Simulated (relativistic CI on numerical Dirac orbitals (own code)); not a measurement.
Energy levels of Mc¹¹⁺

Computed by Dirac-Coulomb-Breit CI, orbitals from a KLI potential per configuration, a model potential for QED, unscaled Slater integrals (own radial code, finite nucleus).

Configuration list (outside the closed core [Xe] 4f14 5d10): 5f¹⁴6s²6p⁶6d⁴, 5f¹⁴6s²6p⁶6d³7s, 5f¹⁴6s²6p⁶6d³6f, 5f¹⁴6s²6p⁶6d³7p, 5f¹⁴6s²6p⁵6d⁵, 5f¹⁴6s²6p⁶6d²7s7p, 5f¹⁴6s²6p⁶6d²6f7s, 5f¹⁴6s²6p⁶6d³6g, 5f¹⁴6s²6p⁶6d³5g, 5f¹⁴6s²6p⁶6d³7d, 5f¹⁴6s²6p⁶6d³8s, 5f¹⁴6s²6p⁶6d²5g7p, 5f¹⁴6s²6p⁶6d³8p, 5f¹⁴6s6p⁶6d⁵, 5f¹⁴6s²6p⁵6d⁴7s, 5f¹⁴6s²6p⁶6d²5g6f, 5f¹⁴6s²6p⁶6d³7f, 5f¹³6s²6p⁶6d⁵, 5f¹⁴6s²6p⁶6d³9s, 5f¹⁴6s²6p⁶6d²6g7p, 5f¹⁴6s²6p⁵6d⁴8s, 5f¹⁴6s²6p⁶6d²7s², 5f¹⁴6s²6p⁶6d6f7s², 5f¹⁴6s²6p⁶6d7s²7p, 5f¹⁴6s²6p⁶6d6g7s², 5f¹⁴6s²6p⁶6d5g7s², 5f¹⁴6s²6p⁶6d²6f², 5f¹⁴6s²6p⁶6d6f²7s, 5f¹⁴6s²6p⁶6d6f³, 5f¹⁴6s²6p⁶6d6f²7p, 5f¹⁴6s²6p⁶6d6f²6g, 5f¹⁴6s²6p⁶6d5g6f², 5f¹⁴6s²6p⁶6d²7p², 5f¹⁴6s²6p⁶6d7s7p², 5f¹⁴6s²6p⁶6d6f7p², 5f¹⁴6s²6p⁶6d7p³, 5f¹⁴6s²6p⁶6d6g7p², 5f¹⁴6s²6p⁶6d5g7p², 5f¹⁴6s²6p⁶6d²5g7s, 5f¹⁴6s²6p⁶6d5g6f7s, 5f¹⁴6s²6p⁶6d5g7s7p, 5f¹⁴6s²6p⁶6d5g6g7s, 5f¹⁴6s²6p⁶6d5g²7s. Double excitations out of closed p, d and f shells are left out; levels of such configurations are missing from the list, as are those of other unlisted configurations, and high levels can miss mixing partners. These lack a partner that the ground configuration has and come out too high: 5f¹⁴6s²6p⁶6d³7d, 5f¹⁴6s²6p⁶6d³8s, 5f¹⁴6s²6p⁶6d³8p, 5f¹⁴6s²6p⁵6d⁴7s, 5f¹⁴6s²6p⁶6d³7f.

The lowest level is 5f¹⁴6s²6p⁶6d⁴ ³P0, with 58 % of that term; Hund's rules for 5f¹⁴6s²6p⁶6d⁴ give ⁵D with J = 0, of which the calculation keeps J, while another term leads.

| No. | Configuration | Term | J | E (cm⁻¹) | % | Landé g | jj configuration (%) |
| --- | --- | --- | --- | --- | --- | --- | --- |
| 1 | 5f¹⁴6s²6p⁶6d⁴ | ³P | 0 | 0.0 | 58 |  | 6d3/2^4 (97) |
| 2 | 5f¹⁴6s²6p⁶6d⁴ | ⁵D | 1 | 40685.8 | 61 | 1.500 | 6d3/2^3 6d5/2 (97) |
| 3 | 5f¹⁴6s²6p⁶6d⁴ | ⁵D | 2 | 56022.4 | 46 | 1.260 | 6d3/2^3 6d5/2 (86) |
| 4 | 5f¹⁴6s²6p⁶6d⁴ | ³F | 4 | 56767.4 | 30 | 1.091 | 6d3/2^3 6d5/2 (97) |
| 5 | 5f¹⁴6s²6p⁶6d⁴ | ³F | 3 | 60998.1 | 28 | 1.170 | 6d3/2^3 6d5/2 (89) |
| 6 | 5f¹⁴6s²6p⁶6d⁴ | ⁵D | 0 | 92266.1 | 64 |  | 6d3/2^2 6d5/2^2 (95) |
| 7 | 5f¹⁴6s²6p⁶6d⁴ | ⁵D | 2 | 94088.9 | 42 | 1.203 | 6d3/2^2 6d5/2^2 (89) |
| 8 | 5f¹⁴6s²6p⁶6d⁴ | ³H | 4 | 96882.7 | 40 | 1.155 | 6d3/2^2 6d5/2^2 (95) |
| 9 | 5f¹⁴6s²6p⁶6d⁴ | ⁵D | 3 | 98186.8 | 46 | 1.148 | 6d3/2^2 6d5/2^2 (88) |
| 10 | 5f¹⁴6s²6p⁶6d⁴ | ³H | 5 | 104797.5 | 68 | 1.086 | 6d3/2^2 6d5/2^2 (99) |
| 11 | 5f¹⁴6s²6p⁶6d⁴ | ³P | 1 | 105629.9 | 44 | 1.147 | 6d3/2^2 6d5/2^2 (92) |
| 12 | 5f¹⁴6s²6p⁶6d⁴ | ³H | 6 | 109525.8 | 51 | 1.084 | 6d3/2^2 6d5/2^2 (98) |
| 13 | 5f¹⁴6s²6p⁶6d⁴ | ³F | 3 | 112339.0 | 44 | 1.098 | 6d3/2^2 6d5/2^2 (94) |
| 14 | 5f¹⁴6s²6p⁶6d⁴ | ³D | 2 | 112759.2 | 33 | 1.119 | 6d3/2^2 6d5/2^2 (94) |
| 15 | 5f¹⁴6s²6p⁶6d⁴ | ³G | 4 | 113728.6 | 57 | 1.034 | 6d3/2^2 6d5/2^2 (97) |
| 16 | 5f¹⁴6s²6p⁶6d⁴ | ³F | 2 | 127108.4 | 48 | 0.988 | 6d3/2^2 6d5/2^2 (91) |
| 17 | 5f¹⁴6s²6p⁶6d⁴ | ³F | 4 | 133096.8 | 62 | 1.216 | 6d3/2^2 6d5/2^2 (86) |
| 18 | 5f¹⁴6s²6p⁶6d⁴ | ³P | 2 | 144722.1 | 40 | 1.196 | 6d3/2^2 6d5/2^2 (85) |
| 19 | 5f¹⁴6s²6p⁶6d⁴ | ³F | 3 | 149954.9 | 44 | 1.172 | 6d3/2 6d5/2^3 (94) |
| 20 | 5f¹⁴6s²6p⁶6d⁴ | ⁵D | 4 | 150404.6 | 27 | 1.139 | 6d3/2 6d5/2^3 (84) |
| 21 | 5f¹⁴6s²6p⁶6d⁴ | ³D | 1 | 154973.5 | 57 | 0.915 | 6d3/2 6d5/2^3 (93) |
| 22 | 5f¹⁴6s²6p⁶6d⁴ | ³P | 0 | 156521.4 | 60 |  | 6d3/2^2 6d5/2^2 (54) |
| 23 | 5f¹⁴6s²6p⁶6d⁴ | ³G | 5 | 157911.6 | 67 | 1.146 | 6d3/2 6d5/2^3 (99) |
| 24 | 5f¹⁴6s²6p⁶6d⁴ | ¹I | 6 | 160409.8 | 51 | 1.081 | 6d3/2 6d5/2^3 (98) |
| 25 | 5f¹⁴6s²6p⁶6d⁴ | ³F | 2 | 164680.5 | 51 | 1.038 | 6d3/2 6d5/2^3 (87) |
| 26 | 5f¹⁴6s²6p⁶6d⁴ | ¹F | 3 | 167935.8 | 37 | 1.090 | 6d3/2 6d5/2^3 (96) |
| 27 | 5f¹⁴6s²6p⁶6d⁴ | ¹S | 0 | 180853.1 | 76 |  | 6d3/2 6d5/2^3 (47) |
| 28 | 5f¹⁴6s²6p⁶6d⁴ | ³P | 1 | 182434.7 | 89 | 1.435 | 6d3/2 6d5/2^3 (95) |
| 29 | 5f¹⁴6s²6p⁶6d⁴ | ³F | 3 | 183608.9 | 67 | 1.068 | 6d3/2 6d5/2^3 (98) |
| 30 | 5f¹⁴6s²6p⁶6d⁴ | ¹G | 4 | 186066.9 | 68 | 1.049 | 6d3/2 6d5/2^3 (94) |

Energies count from the lowest computed level. Filled j subshells are mostly left out of the jj labels.

The mean weight of the leading LS term, summed over parents, in these 30 levels is 52 %, and that of the leading jj configuration (from the same eigenvectors) 90 %, so jj coupling describes them better and the LS labels are nominal.

At this charge energies of transitions that change n are usually good to better than 1 %, and those within a shell (Δn = 0) to a few per cent. Terms inside the open d or f shell come out 10 to 20 % too wide with unscaled integrals. Levels and lines within the n = 5 or 6 shells can be off by up to 10 % or somewhat more, and those that change n by about 2 %, since core polarisation is missing.

LS names give the leading component of a level, which can be under half, so a name can repeat, a term be missing and a line seem to break the LS rules.

Cost: the calculation behind this took 34 s of wall time on one thread of Arm Neoverse N1. The host was shared with other jobs.
